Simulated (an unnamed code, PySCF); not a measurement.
C2H5FO2Si, SMILES C[Si@H](F)C(=O)O. Atoms are numbered in the order given.

```xyz
11

C     -1.9151    -0.6718     0.8335
Si    -0.6842     0.4135    -0.0417
F     -1.0513     0.5334    -1.6253
C      1.0447    -0.3872     0.1860
O      1.4399    -0.6526     1.2993
O      1.7654    -0.6255    -0.9224
H     -2.9133    -0.2088     0.8698
H     -2.0006    -1.6461     0.3268
H     -1.5690    -0.8486     1.8644
H     -0.6023     1.7881     0.5130
H      2.6100    -1.0256    -0.6361
```
Charge 0, spin multiplicity 1.

The structure is a stationary point at B3LYP-D3(BJ)/def2-SVP. The structure was generated by enumeration; whether it is a known compound was not checked. Other conformers were not sampled.

Two levels are set side by side: PBE-D3(BJ)/def2-SVP (unnamed code) and B3LYP-D3(BJ)/def2-SVP (unnamed code). Each level has its own optimised geometry; the coordinates shown are those of the second. Frequencies come from the Hessian of PySCF at each geometry. Differences are taken from unrounded values.

| quantity | B3LYP-D3(BJ) |
|---|---|
| mean bond length (Å) | 1.373 |
| bond C1–Si2 (Å) | 1.860 |
| bond Si2–F3 (Å) | 1.630 |
| bond Si2–C4 (Å) | 1.919 |
| bond C4–O5 (Å) | 1.211 |
| bond C4–O6 (Å) | 1.343 |
| bond C1–H7 (Å) | 1.101 |
| bond C1–H8 (Å) | 1.101 |
| bond C1–H9 (Å) | 1.102 |
| bond Si2–H10 (Å) | 1.485 |
| bond O6–H11 (Å) | 0.977 |
| highest harmonic wavenumber (cm⁻¹) | 3670 |
| mean harmonic wavenumber (cm⁻¹) | 1182 |
| zero-point energy (kcal/mol) | 45.64 |

**Question.** What does PBE-D3(BJ) give, and how far is it from B3LYP-D3(BJ)? (Estimate from the structure and the level; the computed values follow.)

**Answer.** 
```
quantity                            PBE-D3(BJ)  PBE-D3(BJ) minus B3LYP-D3(BJ)
----------------------------------  ----------  -----------------------------
mean bond length (Å)                     1.382                          0.009
bond C1–Si2 (Å)                          1.866                          0.007
bond Si2–F3 (Å)                          1.643                          0.013
bond Si2–C4 (Å)                          1.925                          0.006
bond C4–O5 (Å)                           1.221                          0.010
bond C4–O6 (Å)                           1.352                          0.008
bond C1–H7 (Å)                           1.108                          0.007
bond C1–H8 (Å)                           1.108                          0.007
bond C1–H9 (Å)                           1.109                          0.007
bond Si2–H10 (Å)                         1.499                          0.015
bond O6–H11 (Å)                          0.988                          0.010
highest harmonic wavenumber (cm⁻¹)        3532                           -138
mean harmonic wavenumber (cm⁻¹)           1148                            -34
zero-point energy (kcal/mol)             44.31                          -1.33
```

Exact exchange shortens and stiffens bonds; PBE has none. Differences between two approximate levels are no errors against the true value.
